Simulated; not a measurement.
Bonds to the group Y in adamantane-like cage (HSn)3(YSn)S6. Isolated molecules, 0 K electronic values unless said otherwise. Each species was relaxed from one start; no search for lower structures was made at this level. In the def2 sets, heavy atoms carry core potentials. Strings in code marks are SMILES.

The numbers are results of CAM-B3LYP-D3(BJ)/def2-SVP // PBE0-D3(BJ)/def2-SVP, not measurements.

```
species                                                                  LUMO (eV)  HOMO–LUMO gap (eV)
-----------------------------------------------------------------------  ---------  ------------------
group removed as a radical (adamantane-like cage (HSn)3(Sn)S6, radical)          –                   –
Y = methyl (adamantane-like cage (HSn)3(methylSn)S6)                         -0.84                7.76
Y = n-butyl (adamantane-like cage (HSn)3(n-butylSn)S6)                       -0.81                7.75
Y = allyl (adamantane-like cage (HSn)3(allylSn)S6)                           -0.89                   ?
```

### Question
Fill in the missing entries.

### Answer

- Y = allyl (adamantane-like cage (HSn)3(allylSn)S6), HOMO–LUMO gap (eV): 7.50
